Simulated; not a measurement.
Task: All-electron atom: Th3+ in [Hg] 5f1 6p5 7p1 (not the ground configuration). Calculated with a radial shooting solver on a logarithmic mesh with Libxc functionals: scalar-relativistic Kohn-Sham, LDA (Slater exchange, Perdew-Wang correlation), spin-unpolarised, spherical densities, point nucleus. Some entries of the table are withheld. Estimate them.

orbital,occ.,eigenvalue (eV),r(max) (bohr)
1s,2,-110005.9,0.008444
2s,2,(1),0.04994
2p,6,(2),0.04244
3s,2,-5135.059,0.1412
3p,6,-4206.091,0.1435
3d,10,-3373.896,0.1171
4s,2,-1307.919,0.3149
4p,6,-1004.289,0.3357
4d,10,-690.0410,0.3391
4f,14,-353.3096,0.2959
5s,2,-306.8967,0.6590
5p,6,-214.1288,(3)
5d,10,-114.7015,0.8352
6s,2,-70.4295,(4)
6p,5,-47.4270,1.668
5f,1,(5),1.153
6d,0,-24.8728,2.242
7s,0,-23.6570,3.103
7p,1,-17.7688,3.796

Result: 
(1) 2s eigenvalue (eV): -20419.57
(2) 2p eigenvalue (eV): -17090.23
(3) 5p r(max) (bohr): 0.7324
(4) 6s r(max) (bohr): 1.410
(5) 5f eigenvalue (eV): -27.8092

Time and hardware: the run behind this took 0.23 s of wall time on one thread (processor not recorded).
